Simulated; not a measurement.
Reaction (redistribution): `C#C[O][GeH2][SiH3]` + `[CH3][AlH][CH2][SiH2]F` → `F[SiH2][GeH2][SiH3]` + `C#CO[CH2][AlH][CH3]`

Calculated with an electronic-structure code (gas phase, PBE0-D4/def2-TZVP geometries, no zero-point term in ΔE). CBS: MP2 limit from def2 TZ/QZ plus the TZ coupled-cluster correction, frozen cores. For Ge outer-core shells are correlated without core-valence functions, which leaves a few kJ/mol of doubt a bond. Scalar relativity is left out up to krypton. One conformer a species, not always the lowest.

`C#C[O][GeH2][SiH3]`:

```xyz
11

C     1.677   -0.835    1.664
C     1.624   -0.736    0.466
O     1.558   -0.627   -0.811
Ge    0.020    0.106   -1.514
Si   -1.434    0.586    0.315
H     1.762   -0.939    2.717
H     0.525    1.327   -2.298
H    -0.476   -0.970   -2.493
H    -1.775   -0.660    1.039
H    -0.816    1.590    1.212
H    -2.665    1.158   -0.296
```

`[CH3][AlH][CH2][SiH2]F`:

```xyz
13

C    -2.083    0.156   -1.034
Al   -0.149    0.248   -1.250
C     1.044   -0.676    0.000
Si    1.301    0.145    1.624
F     2.268   -0.711    2.578
H    -2.574   -0.164   -1.960
H    -2.396   -0.519   -0.234
H    -2.486    1.149   -0.804
H     0.497    1.074   -2.445
H     2.018   -0.817   -0.482
H     0.606   -1.664    0.196
H     1.939    1.478    1.459
H     0.015    0.301    2.352
```

`F[SiH2][GeH2][SiH3]`:

```xyz
11

F     2.116    1.503   -0.375
Si    1.990   -0.039    0.059
Ge   -0.216   -0.436    0.858
Si   -1.844    0.338   -0.695
H     2.273   -0.868   -1.141
H     3.025   -0.301    1.091
H    -0.375   -1.954    1.071
H    -0.413    0.250    2.222
H    -1.723    1.810   -0.855
H    -1.619   -0.313   -2.012
H    -3.214    0.010   -0.222
```

`C#CO[CH2][AlH][CH3]`:

Cartesian coordinates in Å:
```
C -0.922 1.214 -1.351
C -0.784 1.681 -0.237
O -0.501 2.005 0.958
C 0.552 0.995 1.369
Al 0.684 -0.204 -0.291
C -0.216 -1.940 -0.208
H -1.180 0.996 -2.361
H 1.426 1.595 1.625
H 0.156 0.542 2.278
H 1.955 0.026 -1.222
H -1.175 -1.885 0.315
H -0.401 -2.356 -1.202
H 0.405 -2.668 0.327
```

| level | ΔE (kJ/mol) |
| --- | --- |
| MP2/def2-QZVPP | 126.0 |
| SCS-MP2/def2-QZVPP | 126.9 |

Task: What does CCSD(T)/CBS give? (Best estimate.)

Result: The calculation gave: +114.5 kJ/mol. The listed levels differ from it by 11.5, 12.4 kJ/mol.

Largest T1 diagnostic among the species: 0.013.

From PBE to PBE0 (25 % exact exchange), in def2-TZVPP and without D4, ΔE moves by +6.3 kJ/mol. In def2-TZVPP, CCSD(T) changes the Hartree–Fock value by −22.2 kJ/mol (the triples alone add −4.6 kJ/mol) and MP2 changes it by −11.3 kJ/mol.

CCSD(T)/CBS has its own doubt, a few kJ/mol and more with outer-core shells, so smaller differences from it don't rank the levels.

Wall times of runs on species here (11 to 13 atoms): PBE0-D4/def2-TZVPP single point (4 runs), 2.4 to 4.7 s each; MP2/def2-QZVPP single point (4 runs), 17 to 40 s each; PBE0-D4/def2-TZVP relaxation (4 runs), 33 to 76 s each; PBE0-D4/def2-TZVP vibrational analysis, 4 min; CCSD(T)/def2-TZVPP single point (4 runs), 84 s to 17 min each. They ran on 4 threads of Arm Neoverse V1 or Intel Xeon Platinum 8559C (where recorded). Some hosts were shared with other jobs. The program was a development build.
